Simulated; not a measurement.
Input:

Input:
```yaml
crystal:
  periodic: [false, false, false]
  atoms:
    - {symbol: Ge, position_ang: [-0.00000000, -0.00000000, -0.04867710]}
    - {symbol: H, position_ang: [0.00000000, 0.00000000, 1.55766720]}
basis:
  gaussian:
    orbitals: def2-TZVP
magnetization: {spin_polarized: true, initial_magnetization: 1}
correlation: {method: mp2, electrons: outside_noble_gas}
relax: {f_tol: 0.003, max_steps: 100}
```

Question: What final total energy does it print?

Answer: -2075.96633 Eh (MP2/def2-TZVP). The basis has 54 functions.
